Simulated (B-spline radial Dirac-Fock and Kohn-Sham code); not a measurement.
# Dipole and non-dipole photoemission parameters of Np 7s

System: atomic neptunium in the configuration [Rn] 5f4 6d1 7s2; threshold 5.64 eV (orbital energy of the model). These are calculated numbers from an atomic code on a B-spline grid; the model is Dirac-Hartree-Slater photoionisation with a Latter tail; cross sections with all multipoles, angular parameters from the dipole term and its interference with E2.

Input file task.json (cfg lists n, l and occupation; rrms is the nuclear radius in fm):

```json
{"items": [{
  "Z": 93,
  "q": 0,
  "cfg": [[1, 0, 2], [2, 0, 2], [2, 1, 6], [3, 0, 2], [3, 1, 6], [3, 2, 10], [4, 0, 2], [4, 1, 6], [4, 2, 10], [4, 3, 14], [5, 0, 2], [5, 1, 6], [5, 2, 10], [5, 3, 4], [6, 0, 2], [6, 1, 6], [6, 2, 1], [7, 0, 2]],
  "A": 237,
  "rrms": 5.7436,
  "do": "xps",
  "hv": [65.2, 74.8, 94.4, 100, 113.0, 139.0, 150, 158.0, 210.0, 239.0, 256.0, 300, 371.0, 400, 439.0, 472.0, 600, 659.0, 668.0, 699.0, 700.0, 722.0, 1380.0, 1810.0, 2000, 2984.4, 3360.0, 3870.0, 5980.0, 15000],
  "edges": {"K": 118669.0, "L1": 22427.0, "L2": 21600.0, "L3": 17610.0, "M1": 5739.0, "M2": 5366.0, "M3": 4435.0, "M4": 3849.0, "M5": 3664.0, "N1": 1501.0, "N2": 1328.0, "N3": 1085.0, "N4": 816.0, "N5": 771.0, "N6": 414.0, "N7": 403.0, "O1": 338.0, "O2": 274.0, "O3": 206.0, "O4": 109.0, "O5": 101.0}
}]}
```

Run with: `python xray2_run.py task.json out`

For linearly polarised light dσ/dΩ = σ/(4π) [1 + β P₂(cos θ) + (δ + γ cos²θ) sin θ cos φ], with θ from the polarisation vector and φ the angle between the beam and the projection of the electron momentum on the plane normal to the polarisation.

```tsv
hν (eV)	σ (kb)	β	γ
65.2	16.0	-0.485	-0.081
74.8	13.2	-0.308	-0.077
94.4	9.72	-0.005	-0.053
100	9.04	0.068	-0.044
113	7.76	0.221	-0.022
139	6.03	0.467	0.026
150	5.51	0.550	0.047
158	5.18	0.605	0.061
210	3.67	0.866	0.149
239	3.12	0.966	0.191
256	2.87	1.015	0.214
300	?	?	?
371	1.78	1.235	0.338
400	1.60	1.271	0.363
439	1.41	1.312	0.392
472	1.28	1.342	0.413
600	0.911	1.429	0.479
659	0.797	1.459	0.502
668	0.782	1.463	0.505
699	0.732	1.476	0.516
700	0.731	1.477	0.516
722	0.699	1.486	0.523
1380	0.264	1.634	0.604
1810	0.173	1.679	0.592
2000	0.148	1.693	0.580
2984.4	0.0770	1.743	0.484
3360	0.0631	1.755	0.440
3870	0.0496	1.769	0.379
5980	0.0235	1.804	0.156
15000	0.00429	1.850	-0.205
```

Q: Give the values at 300 eV.

A: σ = 2.35 kb, β = 1.118, γ = 0.267. For an s subshell δ is negligible.
